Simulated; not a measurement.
Reactions of CH5MgN (`[CH3][Mg][NH2]`).

Program: an electronic-structure code. Geometries: PBE0-D4/def2-TZVP. ΔE: electronic, gas phase. CCSD(T)/CBS is the MP2 limit (def2-TZVPP, def2-QZVPP) plus CCSD(T) − MP2 in def2-TZVPP, frozen cores. This one scheme is used for every species. Functionals use def2-TZVPP. def2 core potentials past Kr. For Br, In, Mg, Sn outer-core shells are correlated without core-valence functions, which leaves a few kJ/mol of doubt a bond. Scalar relativity is left out up to krypton. Each species was taken in one conformer, which may not be the lowest.

```csv
reaction,PBE-D4 (kJ/mol)
`[CH3][Mg][NH2]` + `CNC` → `C[N](C)[Mg][NH2]` + CH₄,-59
`[CH3][Mg][NH2]` + `[Br][InH2]` → `[NH2][Mg][Br]` + `[CH3][InH2]`,-46
`[CH3][Mg][NH2]` + `[CH2]1[NH][SnH2]1` → `C[N]1[CH2][SnH2]1` + `[NH2][MgH]`,46
`[CH3][Mg][NH2]` + `F[Si]N([SiH3])[SiH3]` → `[NH2][Mg][N]([SiH3])[SiH3]` + `C[Si]F`,27
```

(1) Give the CCSD(T)/CBS values in the same order. (Estimate.)

Largest T1 diagnostic: 0.016, for `[CH2]1[NH][SnH2]1`.

Answers

(1) Computed: -62, -50, 51, 18 kJ/mol.

Wall times of runs on species here: PBE0-D4/def2-TZVP vibrational analysis (13 runs), 1.7 s to 4.4 min each. They ran on 2 to 4 threads of various AMD EPYC, Arm Neoverse and Intel Xeon processors (where recorded), plus one NVIDIA H100 GPU for one of the runs. Some shared hosts and GPUs; development build.
